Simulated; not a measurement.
Input (CAM-B3LYP/def2-TZVPD):

Input:
```yaml
crystal:
  periodic: [false, false, false]
  atoms:
    - {symbol: Pb, position_ang: [0.02086656, 0.01693308, 1.04302313]}
    - {symbol: I, position_ang: [1.18065540, -2.06159459, -0.79755337]}
    - {symbol: I, position_ang: [-1.21293952, 2.03539625, -0.81618054]}
basis:
  gaussian:
    orbitals: def2-TZVPD
hamiltonian:
  xc: {name: CAM-B3LYP}
total_charge: -1
magnetization: {spin_polarized: true, initial_magnetization: 1}
output: {forces: true}
```

Output:

```
Functional definition: CAM-B3LYP
integrals: 0.13 GiB planned
1350 factors; their error is unknown
integrals: 0.17 GiB planned
403 factors; integrals over basis functions are off by at most 7.9e-5 eV
mean field: 1.80 GiB planned
mean field evaluation 1: about -21454.2554 eV, gradient 1.0e1 eV
mean field evaluation 2: about -21454.3224 eV, gradient 1.1e1 eV
mean field evaluation 4: about -21454.7648 eV, gradient 3.3e-1 eV
mean field evaluation 8: about -21455.1568 eV, gradient 4.9e-1 eV
mean field evaluation 16: about -21455.1573 eV, gradient 3.9e-4 eV
mean field -21455.15726026 eV, -788.4624864865 hartree, gradient 6.1e-6 eV, S^2 0.753109; 1 other end points of the search recorded, 0 dependent functions left out
the calculation of the forces begins
reference -21455.15737707 eV, -788.4624907792 hartree; 37, 36 occupied and 137, 138 virtual orbitals, 1350 factors
Total energy: -21455.15737707 eV, -788.4624907792 hartree
Atom 0 at     0.020867     0.016933     1.043023 Å, force    -0.003208    -0.002603    -0.160338 eV/Å
Atom 1 at     1.180655    -2.061595    -0.797553 Å, force    -0.041538     0.075146     0.079833 eV/Å
Atom 2 at    -1.212940     2.035396    -0.816181 Å, force     0.044746    -0.072543     0.080505 eV/Å
Dipole moment:     0.015680     0.012724     0.783750 e Å
```
